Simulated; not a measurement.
Program: an electronic-structure code.

Input:

```yaml
crystal:
  periodic: [false, false, false]
  atoms:
    - { symbol: Hf, position_ang: [0.0, 0.0, 0.0] }
    - { symbol: Cl, position_ang: [0.0, 0.0, 2.77] }
    - { symbol: F, position_ang: [1.8671, 0.0, -0.6593] }
    - { symbol: Cl, position_ang: [-1.1869, 2.0563, -0.8392] }
    - { symbol: Cl, position_ang: [-1.1869, -2.0563, -0.8392] }
    - { symbol: O, position_ang: [0.0, 0.0, 4.66] }
    - { symbol: H, position_ang: [-0.5144, -0.8011, 4.9971] }
magnetization:
  spin_polarized: true
  initial_magnetization: 1
basis:
  gaussian: { orbitals: def2-SVP }
hamiltonian:
  xc: pbe
neb:
  order_check: false
  images: 5
  f_tol: 0.05
  max_iterations: 8
  final_atoms:
    - { symbol: Hf, position: [0.0, 0.0, 0.0] }
    - { symbol: Cl, position: [0.0, 0.0, 2.77] }
    - { symbol: F, position: [1.8671, 0.0, -0.6593] }
    - { symbol: Cl, position: [-1.1869, 2.0563, -0.8392] }
    - { symbol: Cl, position: [-1.1869, -2.0563, -0.8392] }
    - { symbol: O, position: [0.0, 0.0, 4.66] }
    - { symbol: H, position: [-0.5144, -0.8011, 4.9971] }
  initial_path: idpp
```

Launched with:

```bash
$ dft run input.yaml --threads 4 --pin off --max-ram 5120MiB --backend cpu --events-out ev --progress --plain --runs-dir out
```

Task: Does this input run?

Result: The input was rejected before any iteration.

```
Error: 7 input errors — fix all and re-run
  1. invalid value for `neb.final_atoms`: atom 0 takes position alone, and under basis.gaussian position_ang alone
  2. invalid value for `neb.final_atoms`: atom 1 takes position alone, and under basis.gaussian position_ang alone
  3. invalid value for `neb.final_atoms`: atom 2 takes position alone, and under basis.gaussian position_ang alone
  4. invalid value for `neb.final_atoms`: atom 3 takes position alone, and under basis.gaussian position_ang alone
  5. invalid value for `neb.final_atoms`: atom 4 takes position alone, and under basis.gaussian position_ang alone
  6. invalid value for `neb.final_atoms`: atom 5 takes position alone, and under basis.gaussian position_ang alone
  7. invalid value for `neb.final_atoms`: atom 6 takes position alone, and under basis.gaussian position_ang alone
```

A run of the PBE/def2-SVP path search behind this (7 atoms in its input) lasted 0.03 s of wall time on 4 threads of Arm Neoverse N1. The host was shared with other jobs. The program was a development build.
